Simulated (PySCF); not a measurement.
Ge$_{2}$, charge +2, triplet, at a GFN2-xTB geometry of the parent state (a state made from the parent by changing its charge; the spin is typed, not shown lowest).

Here is a job for PySCF.
```python
from pyscf import gto, scf, dft

mol = gto.Mole()
mol.atom = '''
    Ge   -0.00000000   -0.00000000   -1.16521925
    Ge    0.00000000    0.00000000    1.16521925
'''
mol.basis = 'sto-3g'
mol.charge = 2
mol.spin = 2
mol.verbose = 3
mol.build()

mf = dft.UKS(mol)
mf.xc = 'blyp'
mf.kernel()
mf.analyze()
```

Task: What is the computed total energy (BLYP/STO-3G run with PySCF)?

Result: -4105.071672 Ha

Task: What is the computed nuclear repulsion energy (BLYP/STO-3G)?

Result: 232.5217 Eh

Task: Estimate the <S^2> that BLYP/STO-3G returns for this input.

Result: 2.005

Task: What is the computed HOMO energy (BLYP/STO-3G)?

Result: -17.24 eV

These values belong to the state on which the SCF converged, which isn't shown to be the lowest.
